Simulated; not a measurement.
The numbers below are computed, except where a source is named.
Species: Bh III. Configuration: [Rn] 5f14 6d5 (not the ground configuration). Code: a radial shooting solver on a logarithmic mesh with Libxc functionals. Model: Dirac Kohn-Sham, LDA (Slater exchange, Perdew-Wang correlation), spin-unpolarised, spherical densities, point nucleus; open shells fill j = l - 1/2 first.

Normalised radial functions P(r) = r R(r) (large component), r in bohr:

```
   r/bohr * 5f7/2 (the largest magnitude, 1.14, reaches the edge; | marks zero)
0.0008604                             *
 0.001358                             *
 0.002142                             *
 0.003406                             *
 0.005375                             *
  0.00848                             *
  0.01338                             *
  0.02111                             *
   0.0333                             |*
  0.05255                             | *
  0.08357                             |     *
   0.1319                             |            *
    0.208                             |              *
   0.3282                             *
   0.5178      *                      |
    0.817  *                          |
    1.289               *             |
     2.05                         *   |
    3.235                             *
    5.103                             *
```

5f7/2: eigenvalue -49.900 eV, 1 radial node at r = 0.330 bohr, <r> = 0.845 bohr, 90 % of the charge inside 1.30 bohr.

Run time: the calculation behind this took 0.25 s of wall time on one thread (processor not recorded).
